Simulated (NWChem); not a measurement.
|  | SMILES | formula | geometry optimised at |
|---|---|---|---|
| A | [Br][Bi]([F])[F] | BiBrF2 | PBE0/def2-SVP |
| B | [CH3][Mg][CH3] | C2H6Mg | B3LYP/6-31G* (spherical d) |
| C | [F][Bi]([F])[F] | BiF3 | PBE0/def2-SVP |
| D | [F][Bi]([F])[Cl] | BiClF2 | PBE0/def2-SVP |

**Question.** Rank by vertical ionisation energy (ΔSCF), lowest first, as NWChem gives it at CAM-B3LYP/def2-SVP; def2 core potentials past Kr.

**Answer.** B (8.71 eV), A (10.95 eV), D (11.48 eV), C (12.37 eV)
